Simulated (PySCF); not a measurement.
Compound: C3H6ClGeN.
Structure used (GFN2-xTB), in Å, numbered top down from 1:
```xyz
12
C3H6ClGeN angstrom
C      2.764   -0.552    0.035
C      1.400   -0.085    0.131
C      0.268    0.322    0.222
Ge    -1.548    0.916    0.307
N     -2.796   -0.400    0.344
Cl    -1.962    2.019   -1.426
H      2.778   -1.618   -0.190
H      3.283   -0.382    0.978
H      3.283   -0.015   -0.758
H     -1.757    1.756    1.542
H     -2.984   -0.876   -0.527
H     -2.727   -1.086    1.080
```

Vertical excitations from PySCF (density fitting, frozen core in the response, grid level 2 and gas phase unless stated; continuum runs use non-equilibrium linear response for the excitations) on a GFN2-xTB geometry. Reference run:

| settings | S1, eV (f) | S2, eV (f) | S3, eV (f) | S4, eV (f) | S5, eV (f) | S6, eV (f) | T1, eV (Tamm–Dancoff) | mean α (au) |
| --- | --- | --- | --- | --- | --- | --- | --- | --- |
| PBE0/def2-SVPD, full TDDFT, 6 singlets | 5.85 (0.004) | 6.09 (0.012) | 6.18 (0.019) | 6.38 (0.008) | 6.58 (0.057) | 7.03 (0.003) | 4.95 | 86.9 |

Question: What do these settings give: B3LYP/def2-SVPD, start guess atom, full TDDFT, 3 singlets?

Answer: 
```tsv
settings	S1, eV (f)	S2, eV (f)	S3, eV (f)	S4, eV (f)	S5, eV (f)	S6, eV (f)	T1, eV (Tamm–Dancoff)	mean α (au)
B3LYP/def2-SVPD, start guess atom, full TDDFT, 3 singlets	5.72 (0.006)	5.95 (0.007)	6.03 (0.027)	–	–	–	5.00	88.0
```

S1 moves by -0.13 eV (B3LYP has 20 % exact exchange, PBE0 25 % exact exchange). States are counted by energy in each run and needn't keep their character from row to row.

Question: Give the leading configurations of S1 (H = HOMO, L = LUMO) and the HOMO–LUMO gap of each run.

Answer: 
```tsv
settings	S1 configurations (weight)	S1 (eV)	orbital gap (eV)	S1 − gap (eV)
PBE0/def2-SVPD, full TDDFT, 6 singlets	H→L 0.55, H−1→L 0.24	5.85	7.28	-1.43
B3LYP/def2-SVPD, start guess atom, full TDDFT, 3 singlets	H→L 0.72, H−1→L 0.15	5.72	6.80	-1.08
```

 The PBE0/def2-SVPD calculation is non-relativistic and has no spin–orbit coupling, an omission that weighs most on germanium.

One conformer stands for the species.

Wall time of the runs with 12 atoms in the input: TDDFT B3LYP/def2-SVPD, 35 s; TDDFT PBE0/def2-SVPD, 41 s. They ran on one thread of Intel Xeon Platinum 8488C. The times give a sense of scale, and aren't a controlled comparison. The hosts were shared with other jobs.
